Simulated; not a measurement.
Reactions of `CO[SiH](Br)O[SiH3]`.

Gas-phase electronic energies from the program, PBE0-D4/def2-TZVP geometries. CCSD(T)/CBS adds triple-zeta CCSD(T) − MP2 to the extrapolated MP2 energy (def2 sets, frozen cores). This one scheme is used for every species, atoms too. Functionals use def2-TZVPP. Open shells (•) are unrestricted, without spin–orbit coupling. Spin–orbit coupling would lower the free atoms: a little for C, O, Si; clearly for Br. Elements past krypton have def2 core potentials. Bonds to Br, Ge, Te are less sure, by a few kJ/mol each and by 10 to 20 or more in all where they break to atoms, as the def2 sets lack core-valence functions. Scalar relativity is left out up to krypton. One conformer a species, not always the lowest.

```csv
reaction,ωB97M-V (eV),CCSD(T)/CBS(def2) (eV)
`CO[SiH](Br)O[SiH3]` + `O[SiH2][TeH]` → `C[Te][SiH2]O` + `O[SiH](Br)O[SiH3]`,-0.52,-0.60
`CO[SiH](Br)O[SiH3]` + `[OH][GeH3]` → `[SiH3][O][GeH3]` + `CO[SiH](O)Br`,0.02,0.03
`CO[SiH](Br)O[SiH3]` + `NC(O)(F)F` → `CNC(O)(F)F` + `O[SiH](Br)O[SiH3]`,-0.28,-0.29
`CO[SiH](Br)O[SiH3]` + `NC(O)(O)F` → `NC(O)(F)O[SiH3]` + `CO[SiH](O)Br`,0.22,0.24
`CO[SiH](Br)O[SiH3]` → `[CH2]` (triplet) + `O[SiH](Br)O[SiH3]`,3.99,3.94
`CO[SiH](Br)O[SiH3]` + NH₃ → `CO[SiH](N)Br` + silanol,0.66,0.70
`CO[SiH](Br)O[SiH3]` → `[SiH3]O[SiH2]Br` + `C=O`,2.34,2.34
`CO[SiH](Br)O[SiH3]` + H₂O → `CO[SiH](O)Br` + silanol,0.18,0.24
`CO[SiH](Br)O[SiH3]` → Br• + C• + 7 H• + 2 O• + 2 Si•,49.01,49.20
`CO[SiH](Br)O[SiH3]` + H₂ → `[SiH3]O[SiH2]Br` + CH₃OH,1.04,1.04
```

Largest T1 diagnostic: 0.015, for `C=O`.

Wall-clock times of runs on species here (2 to 13 atoms): PBE0-D4/def2-TZVPP single point (20 runs), 0.05 to 7.5 s each on 2 to 4 threads, plus one NVIDIA H100 GPU for one of the runs; PBE0-D4/def2-TZVP vibrational analysis (15 runs), 0.15 s to 3 min each on 2 to 4 threads, plus one NVIDIA H100 GPU for one of the runs. They ran on various AMD EPYC, Arm Neoverse and Intel Xeon processors (where recorded). Some hosts and some GPUs were shared with other jobs. The program was a development build.
